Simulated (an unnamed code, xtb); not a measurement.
# Loss of HBr: C2H3BrO → C2H2O + HBr

Species: C2H3BrO (acetyl bromide) `CC(=O)Br`, singlet; C2H2O (ethenone) `C=C=O`, singlet; HBr, singlet. 

Shapes, held fixed at every level: PBE0-D4/def2-TZVP. Programs: unnamed code, xtb 6.7.1. The zero-point and thermal change to 298 K, harmonic and unscaled (PBE0-D4/def2-TZVP), is -18.5 kJ/mol.

(1) Estimate the reaction enthalpy at 298 K.

Answers

(1) From tabulated heats of formation (Active Thermochemical Tables, CRC Handbook of Chemistry and Physics), ΔH(298 K) = +106.0 kJ/mol. Nearest: MP2/def2-TZVPP (+0.7); farthest: HF/def2-TZVPP (-33.9). 7 of 9 levels lie within 10 kJ/mol. The heats of C2H3BrO come from older tables and can be uncertain by 10 kJ/mol or more. Relativity is left out for Br unless named. Correlated rows may include outer-core shells of Br, which these sets cover unevenly.

```tsv
level	kind	ΔH (kJ/mol)	computed − measured
GFN1-xTB	semi-empirical	+104.7	-1.2
HF/def2-SVP	Hartree–Fock	+76.2	-29.7
HF/def2-TZVPP	Hartree–Fock	+72.1	-33.9
B3LYP-D4/def2-TZVPP	global hybrid	+98.1	-7.9
BHLYP-D4/def2-TZVPP	global hybrid	+101.4	-4.5
r2SCAN0-D4/def2-TZVPP	global hybrid	+110.9	+4.9
MP2/def2-SVP	perturbation theory	+102.9	-3.1
MP2/def2-TZVPP	perturbation theory	+106.7	+0.7
CCSD(T)/def2-TZVPP	coupled cluster or CI	+100.4	-5.6
```

Hardware: 1 to 4 threads of various AMD EPYC and Intel Xeon processors (where recorded). The unnamed code was a development build.
